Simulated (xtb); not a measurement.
Intended: FNa, singlet, at a GFN2-xTB geometry (such geometries of metal compounds can be far from the true shape), GFN2-xTB with ALPB(water) (xtb 6.7.1).

The xtb input:
```
$ xtb mol.xyz --gfn 2 --chrg 0 --uhf 0 --json

# file mol.xyz
1

Na   -0.00000000   -0.00000000   -0.78691227
F     0.00000000    0.00000000    0.96178167
```

The log (banner, timings and long lists left out):

```
   ID    Z sym.   atoms
    1   11 Na     1

           -------------------------------------------------
          |                Calculation Setup                |
           -------------------------------------------------

           -------------------------------------------------
          |                 G F N 2 - x T B                 |
           -------------------------------------------------

          ...................................................
          :                      SETUP                      :
          :.................................................:
          :  # basis functions                   4          :
          :  # atomic orbitals                   4          :
          :  # shells                            2          :
          :  # electrons                         1          :
          :  max. iterations                   250          :
          :  Hamiltonian                  GFN2-xTB          :
          :  restarted?                      false          :
          :  GBSA solvation                  false          :
          :  PC potential                    false          :
          :  electronic temp.          300.0000000     K    :
          :  accuracy                    1.0000000          :
          :  -> integral cutoff          0.2500000E+02      :
          :  -> integral neglect         0.1000000E-07      :
          :  -> SCF convergence          0.1000000E-05 Eh   :
          :  -> wf. convergence          0.1000000E-03 e    :
          :  Broyden damping             0.4000000          :
          :  net charge                          0          :
          :  unpaired electrons                  0          :
          ...................................................

 iter      E             dE          RMSdq      gap      omega  full diag
   1     -0.1670967 -0.167097E+00  0.422E-10    3.21       3.2  T
   2     -0.1670967  0.000000E+00  0.337E-10    3.21       3.2  T
   3     -0.1670967  0.000000E+00  0.260E-10    3.21       3.2  T

   *** convergence criteria satisfied after 3 iterations ***

         :::::::::::::::::::::::::::::::::::::::::::::::::::::
         ::                     SUMMARY                     ::
         :::::::::::::::::::::::::::::::::::::::::::::::::::::
         :: total energy              -0.167096749822 Eh    ::
         :: gradient norm              0.000000000000 Eh/a0 ::
         :: HOMO-LUMO gap              3.214214999997 eV    ::
[...]
         :: total charge              -0.000000000000 e     ::
         :::::::::::::::::::::::::::::::::::::::::::::::::::::

           -------------------------------------------------
          |                Property Printout                |
           -------------------------------------------------

    * Orbital Energies and Occupations

         #    Occupation            Energy/Eh            Energy/eV
      -------------------------------------------------------------
         1        1.0000           -0.1670967              -4.5469 (HOMO)
         2                         -0.0489765              -1.3327 (LUMO)
         3                         -0.0489765              -1.3327
         4                         -0.0489765              -1.3327
      -------------------------------------------------------------
                  HL-Gap            0.1181202 Eh            3.2142 eV
             Fermi-level                  NaN Eh               NaN eV

     #   Z          covCN         q      C6AA      α(0)
     1  11 Na       0.000    -0.000  1704.622   169.715

 Mol. C6AA /au·bohr⁶  :       1704.622162
 Mol. C8AA /au·bohr⁸  :     221806.248926
 Mol. α(0) /au        :        169.714991

Wiberg/Mayer (AO) data.
largest (>0.10) Wiberg bond orders for each atom

 ---------------------------------------------------------------------------
     #   Z sym  total        # sym  WBO       # sym  WBO       # sym  WBO
 ---------------------------------------------------------------------------
     1  11 Na   0.000
 ---------------------------------------------------------------------------

molecular dipole:
                 x           y           z       tot (Debye)
 q only:        0.000       0.000       0.000
   full:        0.000       0.000       0.000       0.000
molecular quadrupole (traceless):
                xx          xy          yy          xz          yz          zz
 q only:        0.000       0.000       0.000       0.000       0.000      -0.000
  q+dip:        0.000       0.000       0.000       0.000       0.000      -0.000
   full:        0.000       0.000       0.000       0.000       0.000      -0.000

           -------------------------------------------------
          | TOTAL ENERGY               -0.167096749822 Eh   |
          | GRADIENT NORM               0.000000000000 Eh/α |
          | HOMO-LUMO GAP               3.214214999997 eV   |
           -------------------------------------------------

normal termination of xtb
```

### Question
Why isn't this the intended calculation, and what should change?

### Answer
The first line of the XYZ file counts one atom too few, so xtb drops F and computes a lone Na atom (one atom, one electron in the log). The command also lacks `--alpb water`, so there is no solvent. The run ends without an error, but with the wrong result: -0.16710 Eh against -5.04512 Eh for the correct input (4.88 Eh). Signs: gap 3.21 eV in place of 3.29 eV; gradient norm 0.000 Eh/bohr in place of 0.011 Eh/bohr. Mend: give the true count and add `--alpb water`.
```diff
-$ xtb mol.xyz --gfn 2 --chrg 0 --uhf 0 --json
+$ xtb mol.xyz --gfn 2 --chrg 0 --uhf 0 --alpb water --json
 # file mol.xyz
-1
+2
```
